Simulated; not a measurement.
Reactions of AlBH$_{6}$OSi, SMILES `[AlH2][BH]O[SiH3]`.

Calculated with an electronic-structure code (gas phase, PBE0-D4/def2-TZVP geometries, no zero-point term in ΔE). CCSD(T)/CBS is the MP2 limit (def2-TZVPP, def2-QZVPP) plus CCSD(T) − MP2 in def2-TZVPP, frozen cores. This one scheme is used for every species. Double bonds are as drawn, so ΔE can hold a change between cis and trans. DFT in def2-TZVPP. Each species was taken in one conformer, which may not be the lowest.

```tsv
reaction	CCSD(T)/CBS(def2) (kJ/mol)
`[AlH2][BH]O[SiH3]` + `CC(=N)Cl` → `C/C(Cl)=N\[SiH3]` + `O[BH][AlH2]`	50
`[AlH2][BH]O[SiH3]` + `O[Si]O` → `O[Si]O[SiH3]` + `O[BH][AlH2]`	?
`[AlH2][BH]O[SiH3]` + `OB(O)Cl` → `OB(Cl)O[SiH3]` + `O[BH][AlH2]`	-8
`[AlH2][BH]O[SiH3]` + `N[SiH2]S` → `N[SiH2][S][AlH2]` + `BO[SiH3]`	-174
`[AlH2][BH]O[SiH3]` + `N=CCF` → `FC/C=N\[SiH3]` + `O[BH][AlH2]`	?
`[AlH2][BH]O[SiH3]` + `O=CN[SiH3]` → `O=C[N]([AlH2])[SiH3]` + `BO[SiH3]`	-136
`[AlH2][BH]O[SiH3]` + `OB(S)S` → `[SiH3]OB(S)S` + `O[BH][AlH2]`	-9
`[AlH2][BH]O[SiH3]` + `CC(O)O` → `CC(O)[O][AlH2]` + `BO[SiH3]`	-177
`[AlH2][BH]O[SiH3]` + CH₃OH → `OCBO[SiH3]` + `[AlH3]`	-40
`[AlH2][BH]O[SiH3]` + `CO[SiH2]F` → `CO[SiH](F)[SiH3]` + `O[BH][AlH2]`	?
```

Problem. Fill in the missing values. (An estimate is asked.)

Solution. The program gave: `[AlH2][BH]O[SiH3]` + `O[Si]O` → `O[Si]O[SiH3]` + `O[BH][AlH2]`: -15.7 kJ/mol; `[AlH2][BH]O[SiH3]` + `N=CCF` → `FC/C=N\[SiH3]` + `O[BH][AlH2]`: +57.0 kJ/mol; `[AlH2][BH]O[SiH3]` + `CO[SiH2]F` → `CO[SiH](F)[SiH3]` + `O[BH][AlH2]`: +90.5 kJ/mol.

Largest T1 diagnostic: 0.015, for `O=C[N]([AlH2])[SiH3]`.

Wall times of runs on species here (4 to 12 atoms): PBE0-D4/def2-TZVPP single point (24 runs), 0.35 to 10 s each; PBE0-D4/def2-TZVP vibrational analysis (19 runs), 6 s to 4 min each. They ran on 2 to 4 threads of various AMD EPYC, Arm Neoverse and Intel Xeon processors (where recorded). Some hosts were shared with other jobs. The program was a development build.
